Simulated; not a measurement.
Species: Ra73+. Configuration: [Ne] 3s2 3p3. Calculated with a radial shooting solver on a logarithmic mesh with Libxc functionals: scalar-relativistic Kohn-Sham, BLYP, spin-polarised, spherical densities, finite nucleus; open shells are filled with parallel spins first (spin-orbit coupling, left out, can overturn this in heavy ions); Fermi nuclear charge, rms radius 5.7211 fm.

Unscreened Slater integrals over Kohn-Sham orbitals (cm^-1). They are taken over the spin-up orbitals. Empty in this configuration: 3d.

integral,value
"F0(3p,3p)",1338400
"F2(3p,3p)",665590
"F0(3p,3s)",1336000
"G1(3p,3s)",866980
"F0(3p,2p)",1771600
"F2(3p,2p)",462470
"G0(3p,2p)",187340
"G2(3p,2p)",207710
"F0(3p,2s)",1733500
"G1(3p,2s)",148580
"F0(3p,3d)",1400900
"F2(3p,3d)",670300
"G1(3p,3d)",699480
"G3(3p,3d)",473960
"F0(3s,3s)",1337100
"F0(3s,2p)",1744200
"G1(3s,2p)",186880
"F0(3s,2s)",1720900
"G0(3s,2s)",152140
"F0(3s,3d)",1401700
"G2(3s,3d)",561430
"F0(2p,2p)",3593900
"F2(2p,2p)",1692100
"F0(2p,2s)",3399100
"G1(2p,2s)",1970300
"F0(2p,3d)",1903000
"F2(2p,3d)",593340
"G1(2p,3d)",568440
"G3(2p,3d)",327800
"F0(2s,2s)",3281600
"F0(2s,3d)",1889300
"G2(2s,3d)",485480
"F0(3d,3d)",1513200
"F2(3d,3d)",787540
"F4(3d,3d)",510850

Derived for the open shells (J is the average intra-shell exchange parameter used in DFT+U). 3p: J = F2/5 = 133100 cm^-1.

Time and hardware: the run behind this took 0.11 s (wall time) on one thread (processor not recorded).
